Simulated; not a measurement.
Og, 118 electrons, occupied as [Rn] 5f14 6d(up 5, down 5) 7s2 7p6 (a chosen configuration; the ground configuration is not known).

All-electron calculation, scalar-relativistic Kohn-Sham, SCAN, spin-polarised, spherical densities, finite nucleus; meta-GGA in the generalised Kohn-Sham scheme; Fermi nuclear charge, rms radius 6.14 fm (estimated from 0.836 A^(1/3) + 0.57 fm). Program: a radial shooting solver on a logarithmic mesh with Libxc functionals.

Energy parts (eV):
| part | energy |
|---|---|
| total | -1473915.38 |
| kinetic | 2057059.11 |
| electron-nucleus | -4022790.24 |
| Hartree | 512399.06 |
| exchange-correlation | -20583.31 |

Orbitals (lengths in bohr, moments of r in powers of bohr; <r^-3> diverges for s and p1/2; r(max) is where P^2 peaks):
orbital,occ.,eigenvalue (eV),<r^-3>,r(max),<r^4>
1s,2,-222899.9,-,0.004485,4.363e-08
2s,2,-46723.03,-,0.03066,5.086e-06
2p,6,-33598.48,151100,0.02959,7.050e-06
3s,2,-12719.82,-,0.08992,0.0001841
3p,6,-9239.808,40780,0.1005,0.0003031
3d,10,-7360.282,3266,0.08396,0.0002509
4s,2,-3757.539,-,0.2001,0.003414
4p,6,-2634.048,12130,0.2287,0.006000
4d,10,-1918.049,924.0,0.2321,0.007368
4f,14,-1285.307,216.2,0.1950,0.006489
5s,2,-1040.319,-,0.3965,0.04756
5p,6,-662.7717,3592,0.4619,0.09107
5d,10,-395.5089,248.3,0.5056,0.1502
6s,2,-220.8074,-,0.7691,0.7173
5f,14,-155.6640,45.83,0.5444,0.2929
6p,6,-112.2580,813.3,0.9358,1.764
6d,10,-36.4182,40.59,1.145,5.621
7s,2,-27.7747,-,1.623,19.94
7p,6,-7.4437,91.13,2.273,106.6

The highest occupied level is 7p at -7.444 eV. The density falls to 0.001 e/bohr^3 at r = 4.76 bohr.

Run time: the calculation behind this took 0.36 s (wall time) on one thread (processor not recorded).
